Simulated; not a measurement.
Molecular dynamics of H3CCl

Input file:

```yaml
crystal:
  lattice:
    - [9.028715, 0.0, 0.0]
    - [0.0, 9.028715, 0.0]
    - [0.0, 0.0, 9.028715]
  atoms:
    - { symbol: C, position: [0.21303582, 0.45646413, 0.75903714] }
    - { symbol: Cl, position: [0.2819343, 0.45537755, 0.94398458] }
    - { symbol: H, position: [0.2267496, 0.34581415, 0.71280083] }
    - { symbol: H, position: [0.09567496, 0.48366519, 0.76296315] }
    - { symbol: H, position: [0.27284546, 0.53871022, 0.69396819] }
    - { symbol: C, position: [0.99288115, 0.06858674, 0.63790085] }
    - { symbol: Cl, position: [1.00165121, 0.16233178, 0.81222953] }
    - { symbol: H, position: [1.01405861, 0.14719321, 0.54779741] }
    - { symbol: H, position: [1.0756174, -0.01954164, 0.63824622] }
    - { symbol: H, position: [0.88217422, 0.02101444, 0.62806374] }
    - { symbol: C, position: [0.69515094, 0.57359685, 0.34241196] }
    - { symbol: Cl, position: [0.7229724, 0.61524412, 0.15159317] }
    - { symbol: H, position: [0.79332131, 0.60882932, 0.40342787] }
    - { symbol: H, position: [0.59799904, 0.63400838, 0.38166527] }
    - { symbol: H, position: [0.67879923, 0.45432526, 0.35460064] }
    - { symbol: C, position: [0.10457611, 0.59247278, 0.2483926] }
    - { symbol: Cl, position: [0.22346041, 0.52959732, 0.39303952] }
    - { symbol: H, position: [0.01133531, 0.65197759, 0.29705032] }
    - { symbol: H, position: [0.16782654, 0.66488558, 0.17525636] }
    - { symbol: H, position: [0.06526046, 0.49623122, 0.18684506] }
    - { symbol: C, position: [0.59659499, 0.2112701, 0.00268721] }
    - { symbol: Cl, position: [0.58526635, 0.2051589, 0.19948548] }
    - { symbol: H, position: [0.59850656, 0.32717986, -0.03172116] }
    - { symbol: H, position: [0.69777214, 0.15463315, -0.03185053] }
    - { symbol: H, position: [0.49902447, 0.15579212, -0.04225021] }
    - { symbol: C, position: [0.37959246, 0.02077807, 0.46540188] }
    - { symbol: Cl, position: [0.50850045, -0.11325476, 0.53140432] }
    - { symbol: H, position: [0.30029574, 0.04497031, 0.55333373] }
    - { symbol: H, position: [0.43964835, 0.12074773, 0.43407933] }
    - { symbol: H, position: [0.32298585, -0.02456552, 0.36864278] }
    - { symbol: C, position: [0.85109555, 0.56688835, 0.68616356] }
    - { symbol: Cl, position: [0.91259208, 0.72917348, 0.78000158] }
    - { symbol: H, position: [0.74333938, 0.58969633, 0.63663702] }
    - { symbol: H, position: [0.93183103, 0.53873411, 0.60034567] }
    - { symbol: H, position: [0.84209415, 0.4766662, 0.76620406] }
    - { symbol: C, position: [0.04594839, 0.05162553, 0.18294263] }
    - { symbol: Cl, position: [-0.01867523, 0.2269898, 0.24581446] }
    - { symbol: H, position: [-0.0414932, -0.03027523, 0.19978793] }
    - { symbol: H, position: [0.07281992, 0.06099066, 0.06549538] }
    - { symbol: H, position: [0.14468387, 0.02231695, 0.2461702] }
basis:
  ecutwfc: 420.0
kpoints:
  mp_grid: { grid: [1, 1, 1] }
hamiltonian:
  xc: pbe
  dispersion: d3bj
scf:
  occupations: { method: fermi_dirac, width: 0.02 }
  lower_state_search: "off"
md:
  timestep: 0.5
  n_steps: 160
  ensemble: nvt_langevin
  temperature: 300.0
  initial_velocities: maxwell_boltzmann
  seed: 497296
  friction: 0.02
```

Command:

```bash
$ dft run input.yaml --threads 1 --pin off --max-ram 3072MiB --backend cpu --events-out ev --progress --plain --runs-dir out
```

It starts from a partly relaxed structure (largest force component 0.22 eV/Å).

Output, in part (step lines):

```
md step     0: t =     0.00 fs  T =   292.5 K  F+E_penalty+E_count = -11035.75288574 eV  E_kin = 1.512342 eV  (8 SCF iters)
md step     1: t =     0.50 fs  T =   281.4 K  F+E_penalty+E_count = -11035.72239901 eV  E_kin = 1.454775 eV  (7 SCF iters)
md step     2: t =     1.00 fs  T =   275.7 K  F+E_penalty+E_count = -11035.64375909 eV  E_kin = 1.425447 eV  (7 SCF iters)
md step     3: t =     1.50 fs  T =   255.4 K  F+E_penalty+E_count = -11035.53710383 eV  E_kin = 1.320767 eV  (7 SCF iters)
md step     4: t =     2.00 fs  T =   219.2 K  F+E_penalty+E_count = -11035.43199395 eV  E_kin = 1.133524 eV  (6 SCF iters)
md step     5: t =     2.50 fs  T =   210.5 K  F+E_penalty+E_count = -11035.34924843 eV  E_kin = 1.088139 eV  (5 SCF iters)
md step     6: t =     3.00 fs  T =   204.6 K  F+E_penalty+E_count = -11035.29952743 eV  E_kin = 1.058062 eV  (5 SCF iters)
md step     7: t =     3.50 fs  T =   209.3 K  F+E_penalty+E_count = -11035.28712931 eV  E_kin = 1.082124 eV  (5 SCF iters)
[... lines left out ...]
```

The steps, from the saved trajectory:

```tsv
time (fs)	T (K)	potential energy less start (eV)
0.0	292	0.000
2.5	210	0.404
5.0	248	0.425
7.5	202	0.725
10.0	260	0.561
12.5	261	0.606
15.0	258	0.608
17.5	282	0.572
20.0	272	0.727
22.5	281	0.716
25.0	268	0.907
27.5	301	0.734
30.0	287	0.790
32.5	330	0.608
35.0	304	0.798
37.5	300	0.791
40.0	280	0.853
42.5	291	0.819
45.0	295	0.822
47.5	316	0.772
50.0	305	0.744
52.5	293	0.744
55.0	287	0.781
57.5	238	0.946
60.0	263	0.910
62.5	261	0.886
65.0	298	0.735
67.5	277	0.791
70.0	258	0.795
72.5	268	0.849
75.0	280	0.851
77.5	284	0.863
80.0	306	0.763
```

All steps were run. A run of 0.08 ps of so small a system gives no equilibrium averages. Limits of this set-up: coarse k mesh.

Mean squared displacements from the first frame to the last, about the centre of mass: C 0.14 Å², Cl 0.12 Å², H 0.35 Å².

Last frame:

```xyz
40
Lattice="9.0287 0.0000 0.0000 0.0000 9.0287 0.0000 0.0000 0.0000 9.0287" Properties=species:S:1:pos:R:3
C 1.998 4.227 6.840
Cl 2.476 4.014 8.501
H 1.770 3.227 6.483
H 1.091 4.868 6.735
H 2.732 4.672 6.202
C 8.673 0.891 5.664
Cl 9.198 1.260 7.371
H 9.220 1.641 5.065
H 9.024 -0.113 5.383
H 7.580 1.050 5.629
C 6.300 5.058 2.884
Cl 6.225 5.781 1.208
H 7.200 5.302 3.451
H 5.441 5.443 3.452
H 6.139 3.996 2.722
C 0.827 5.404 2.502
Cl 2.142 4.410 3.216
H 0.837 6.287 3.096
H 1.029 5.693 1.430
H -0.122 4.909 2.574
C 5.560 2.442 0.168
Cl 4.999 2.033 1.837
H 5.540 3.548 0.035
H 6.543 1.951 0.174
H 4.899 2.034 -0.584
C 3.293 0.585 4.482
Cl 4.499 -0.731 4.953
H 2.857 0.884 5.432
H 3.721 1.453 4.026
H 2.648 0.079 3.767
C 7.426 5.117 6.308
Cl 7.985 6.561 7.233
H 6.541 5.380 5.784
H 8.343 4.862 5.719
H 7.264 4.221 7.041
C 0.515 0.289 2.127
Cl 0.042 1.967 2.423
H -0.393 -0.321 2.289
H 0.675 0.209 1.012
H 1.417 -0.014 2.695
```

Time of the run: 7.4 min on 1 thread of Arm Neoverse V2 (shared host), peak memory 0.62 GiB.
